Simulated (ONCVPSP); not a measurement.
## neptunium: one change to an ONCV potential, before and after

ONCVPSP 4.0.1 input, shortened (lines: element, Z, core and valence counts, functional; n l f; lmax; l rc ep ncon nbas qcut; lloc lpopt rc5 dvloc0; l nproj debl; icmod fcfact rcfact), PBEsol, scalar-relativistic:

```
  Np 93.00   12    6  -116133      upf
    1    0    2.00
    2    0    2.00
    2    1    6.00
    3    0    2.00
    3    1    6.00
    3    2   10.00
    4    0    2.00
    4    1    6.00
    4    2   10.00
    4    3   14.00
    5    0    2.00
    5    1    6.00
    5    2   10.00
    5    3    4.00
    6    0    2.00
    6    1    6.00
    6    2    1.00
    7    0    2.00
    3
    0    2.70    0.00    4    8    5.50
    1    3.00    0.00    4    7    5.10
    2    1.20    0.00    3    7   13.80
    3    1.85    0.00    4    9    7.80
    4    4    0.85    3.00
    0    3    2.00
    1    2    3.00
    2    2    1.90
    3    2    3.50
    3    4.50    1.75
```

Change: s: qcut 6.3.

Cutoffs: the cutoffs (Ha) at which the residual kinetic energy of the hardest occupied pseudo-wave falls to 1 and 0.1 mHa per electron; they do not see the model core or the augmentation charge, which bear on the density cutoff. Errors are all-electron minus pseudo energies relative to the spin-unpolarised reference configuration.

Q: Predict the effect on cutoff, ghosts and configuration errors.

A: The potential gets neither clearly harder nor softer (44 Ha and 54 Ha → 44 Ha and 54 Ha); both files keep a bound ghost (f, p, s); the errors of the 3 common tests hardly move.

| quantity | base | changed |
| --- | --- | --- |
| cutoff, loose | 44 Ha | 44 Ha |
| cutoff, tight | 54 Ha | 54 Ha |
| loose cutoff by channel | s 8.2 Ha, p 5.1 Ha, d 44 Ha, f 28 Ha | s 10 Ha, p 5.1 Ha, d 44 Ha, f 28 Ha |
| bound ghosts | s, p, f | s, p, f |
| GHOST(+) flags under 300 eV | none | none |
| tests with a reliable result | 3 of 4 | 3 of 4 |
| error for 5d10 5f4 6s2 6p6 6d1 7s1, meV [ΔE 6.86 eV] | -4.3 | -4.1 |
| error for 5d10 5f4 6s2 6p6 6d1 7s0, meV [ΔE 19.09 eV] | -13 | -12 |
| error for 5d10 5f3 6s2 6p6 6d2 7s1, meV [ΔE 10.57 eV] | +145 | +145 |
| s: phases at 2.74 bohr within 0.05 rad from the reference energy up to (Ha; the scan ends near 5) | to the end of the scan | to the end of the scan |
| p: phases at 3.04 bohr within 0.05 rad from the reference energy up to (Ha; the scan ends near 5) | 3.4 | 3.4 |
| d: phases at 1.22 bohr within 0.05 rad from the reference energy up to (Ha; the scan ends near 5) | to the end of the scan | to the end of the scan |
| f: phases at 1.88 bohr within 0.05 rad from the reference energy up to (Ha; the scan ends near 5) | to the end of the scan | to the end of the scan |
| rms error of d²Exc/dni dnj with the model core, mHa | 2.10 | 1.92 |

 A true bound ghost makes a file unfit for plane-wave use even where its test errors are small: the radial tests pick states by their node count and pass the ghost by.

The phases are scanned on a grid, which can step over a narrow ghost, so a range of agreement may be shorter than given.

Of two timed runs behind this, the shorter took 7.2 s of wall time and the longer 7.5 s, on one thread (processor not recorded).
